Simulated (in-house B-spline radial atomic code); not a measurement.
Successive ionisation energies of berkelium; each step leads to the configuration of the next row (after the last: [Kr] 4d10 4f14). Dirac energy differences include first-order Breit, QED and recoil terms. NIST's values go from ground level to ground level; the uncertainty of those that are theory runs from under 0.1 % in few-electron ions to several per cent in heavy many-electron ones. Computed with an all-electron radial atomic-structure program (B-spline basis): Dirac-Hartree-Fock, jj configuration that fills j = l - 1/2 first, finite nuclei.

A number in brackets counts the electrons of a j subshell.

```json
{"ion": "Bk21+", "configuration": "[Xe] 4f14 5d3/2(4) 5d5/2(4)", "ionisation energy (eV)": "558.0", "tabulated value (eV)": "557", "computed minus tabulated (eV)": "1.0", "highest orbital": "5d5/2", "largest mean radius (bohr)": "0.73007"}
{"ion": "Bk22+", "configuration": "[Xe] 4f14 5d3/2(4) 5d5/2(3)", "ionisation energy (eV)": "588.8", "tabulated value (eV)": "590", "computed minus tabulated (eV)": "-1.2", "highest orbital": "5d5/2", "largest mean radius (bohr)": "0.72355"}
{"ion": "Bk23+", "configuration": "[Xe] 4f14 5d3/2(4) 5d5/2(2)", "ionisation energy (eV)": "620.0", "tabulated value (eV)": "621", "computed minus tabulated (eV)": "-1.0", "highest orbital": "5d5/2", "largest mean radius (bohr)": "0.7172"}
{"ion": "Bk24+", "configuration": "[Xe] 4f14 5d3/2(4) 5d5/2(1)", "ionisation energy (eV)": "651.6", "tabulated value (eV)": "652", "computed minus tabulated (eV)": "-0.4", "highest orbital": "5d5/2", "largest mean radius (bohr)": "0.71101"}
{"ion": "Bk25+", "configuration": "[Xe] 4f14 5d3/2(4)", "ionisation energy (eV)": "700.4", "tabulated value (eV)": "700", "computed minus tabulated (eV)": "0.4", "highest orbital": "5d3/2", "largest mean radius (bohr)": "0.68775"}
{"ion": "Bk26+", "configuration": "[Xe] 4f14 5d3/2(3)", "ionisation energy (eV)": "733.4", "tabulated value (eV)": "733", "computed minus tabulated (eV)": "0.4", "highest orbital": "5d3/2", "largest mean radius (bohr)": "0.68164"}
{"ion": "Bk27+", "configuration": "[Xe] 4f14 5d3/2(2)", "ionisation energy (eV)": "766.7", "tabulated value (eV)": "768", "computed minus tabulated (eV)": "-1.3", "highest orbital": "5d3/2", "largest mean radius (bohr)": "0.67612"}
{"ion": "Bk28+", "configuration": "[Xe] 4f14 5d3/2(1)", "ionisation energy (eV)": "800.5", "tabulated value (eV)": "800", "computed minus tabulated (eV)": "0.5", "highest orbital": "5d3/2", "largest mean radius (bohr)": "0.67071"}
{"ion": "Bk29+", "configuration": "[Xe] 4f14", "ionisation energy (eV)": "?", "tabulated value (eV)": "?", "computed minus tabulated (eV)": "?", "highest orbital": "?", "largest mean radius (bohr)": "?"}
{"ion": "Bk30+", "configuration": "[Kr] 4d10 4f14 5s2 5p1/2(2) 5p3/2(3)", "ionisation energy (eV)": "?", "tabulated value (eV)": "?", "computed minus tabulated (eV)": "?", "highest orbital": "?", "largest mean radius (bohr)": "?"}
{"ion": "Bk31+", "configuration": "[Kr] 4d10 4f14 5s2 5p1/2(2) 5p3/2(2)", "ionisation energy (eV)": "?", "tabulated value (eV)": "?", "computed minus tabulated (eV)": "?", "highest orbital": "?", "largest mean radius (bohr)": "?"}
{"ion": "Bk32+", "configuration": "[Kr] 4d10 4f14 5s2 5p1/2(2) 5p3/2(1)", "ionisation energy (eV)": "1061.1", "tabulated value (eV)": "1080", "computed minus tabulated (eV)": "-18.9", "highest orbital": "5p3/2", "largest mean radius (bohr)": "0.6266"}
{"ion": "Bk33+", "configuration": "[Kr] 4d10 4f14 5s2 5p1/2(2)", "ionisation energy (eV)": "1197.3", "tabulated value (eV)": "1200", "computed minus tabulated (eV)": "-2.7", "highest orbital": "5p1/2", "largest mean radius (bohr)": "0.57045"}
{"ion": "Bk34+", "configuration": "[Kr] 4d10 4f14 5s2 5p1/2(1)", "ionisation energy (eV)": "1239.1", "tabulated value (eV)": "1240", "computed minus tabulated (eV)": "-0.9", "highest orbital": "5p1/2", "largest mean radius (bohr)": "0.56673"}
{"ion": "Bk35+", "configuration": "[Kr] 4d10 4f14 5s2", "ionisation energy (eV)": "1350.3", "tabulated value (eV)": "1360", "computed minus tabulated (eV)": "-9.7", "highest orbital": "5s1/2", "largest mean radius (bohr)": "0.55489"}
{"ion": "Bk36+", "configuration": "[Kr] 4d10 4f14 5s1", "ionisation energy (eV)": "1393.3", "tabulated value (eV)": "1410", "computed minus tabulated (eV)": "-16.7", "highest orbital": "5s1/2", "largest mean radius (bohr)": "0.5517"}
```

(1) Fill in the row of Bk29+.

(2) Fill in the row of Bk30+.

(3) Fill in the row of Bk31+.

## Answers

(1) ionisation energy (eV): 952.8; tabulated value (eV): 960; computed minus tabulated (eV): -7.2; highest orbital: 5p3/2; largest mean radius (bohr): 0.63866.

(2) ionisation energy (eV): 988.6; tabulated value (eV): 1000; computed minus tabulated (eV): -11.4; highest orbital: 5p3/2; largest mean radius (bohr): 0.63431.

(3) ionisation energy (eV): 1024.7; tabulated value (eV): 1040; computed minus tabulated (eV): -15.3; highest orbital: 5p3/2; largest mean radius (bohr): 0.63042.

Run times: 17 timed runs behind this needed 0.62 to 1.2 s of wall time each (median 0.89 s), on one thread (processor not recorded).
